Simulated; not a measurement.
Consider the ligand exchange at the Si–C bond: `C=C[SiH](F)OC` + `C[SeH]` → `CO[SiH](F)[Se]C` + `C=C`.

Gas-phase electronic energies from the program, PBE0-D4/def2-TZVP geometries. CCSD(T)/CBS adds triple-zeta CCSD(T) − MP2 to the extrapolated MP2 energy (def2 sets, frozen cores). This one scheme is used for every species. DFT in def2-TZVPP. B3LYP here is the variant with VWN-RPA as its local correlation; programs differ in this. For Se outer-core shells are correlated without core-valence functions, which leaves a few kJ/mol of doubt a bond. Scalar relativity is left out up to krypton. One conformer a species, not always the lowest.

```
             level  ΔE (kcal/mol)  difference from CCSD(T)/CBS
            PBE-D4          -13.8                         -0.2
         r2SCAN-D4          -13.5                          0.1
          B3LYP-D4          -12.9                          0.7
           ωB97X-V          -12.4                          1.2
           ωB97M-V          -12.6                          1.0
            B2PLYP          -12.6                          1.0
            r2SCAN          -13.5                          0.1
             B3LYP          -12.3                          1.3
     HF/def2-TZVPP          -11.7                          1.9
SCS-MP2/def2-TZVPP          -12.5                          1.1
   CCSD/def2-TZVPP          -12.0                          1.6
CCSD(T)/def2-TZVPP          -12.3                          1.3
     HF/def2-QZVPP          -11.7                          1.9
SCS-MP2/def2-QZVPP          -13.2                          0.4
      HF/CBS(def2)          -11.7                          1.9
    CCSD/CBS(def2)          -13.3                          0.3
       CCSD(T)/CBS          -13.6                            0
```

Largest T1 diagnostic among the species: 0.012.

CCSD(T)/CBS has its own doubt, a few kJ/mol and more with outer-core shells, so smaller differences from it don't rank the levels.

Wall-clock times of runs on species here (6 to 13 atoms): PBE0-D4/def2-TZVPP single point (4 runs), 0.5 to 8.5 s each on 2 threads, plus one NVIDIA H100 GPU for 2 of the runs; B97M-V/def2-TZVPP single point (2 runs), 1.6 to 6.5 s each on 2 threads; wB97M-V/def2-TZVPP single point (4 runs), 2 to 10 s each on 2 threads, plus one NVIDIA H100 GPU for 2 of the runs; PBE0-D4/def2-TZVP vibrational analysis (2 runs), 12 to 43 s each on 2 threads. The processor was AMD EPYC 7R13 (where recorded). Some hosts and some GPUs were shared, so the times are rough. The program was a development build.
